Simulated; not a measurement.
Kinetic energies: the exact non-interacting value of the Kohn-Sham orbitals and orbital-free approximations, as 100 (|E| - |E exact|)/|E exact|, negative where the magnitude is too small. Species: Rn [Rn]; Hs+ [Rn] 5f14 6d5 7s2; Si10+ [He] 2s2; B+ [He] 2s2; Au+ [Xe] 4f14 5d10. Calculated with a radial shooting solver on a logarithmic mesh with Libxc functionals: non-relativistic Kohn-Sham, r2SCAN, spin-polarised, spherical densities, point nucleus; meta-GGA in the generalised Kohn-Sham scheme. Every spin shell is full or empty, so the densities are truly spherical. Functionals are evaluated on that one density, not self-consistently.

functional            Rn      Hs+    Si10+       B+      Au+
exact (hartree)  21866.5  37553.0  223.775  24.2406  17865.1
Thomas-Fermi       -4.49    -4.17   -10.92   -10.23    -4.64
von Weizsacker    -65.44   -68.00   -12.20    -8.02   -64.43
TF + vW           +30.07   +27.83   +76.89   +81.76   +30.93
TF + vW/9          -0.65    -0.62    -1.16    -0.01    -0.69
TF + vW/5          +2.42    +2.23    +6.64    +8.17    +2.48
LC94               +0.05    +0.05    -1.12    -0.03    +0.02
APBEK              +0.07    +0.06    -1.09    -0.02    +0.04
revAPBEK           +0.20    +0.18    -0.33    +0.79    +0.18
Perdew 92          -0.64    -0.61    -1.14    +0.01    -0.68
Thakkar            -0.78    -0.84    -0.95    +0.19    -0.78
Pearson            -0.79    -0.74    -5.14    -4.26    -0.84
LKT               +15.51   +14.24   +49.22   +53.16   +16.00
PG1               +12.08   +11.07   +42.10   +45.84   +12.47
DePristo-Kress     -0.18    -0.19    -2.34    -1.46    -0.20
Ernzerhof          -0.45    -0.44    +0.77    +2.06    -0.48

Cost: 5 timed runs behind this took 0.09 to 0.39 s of wall time each (median 0.28 s), on one thread (processor not recorded).
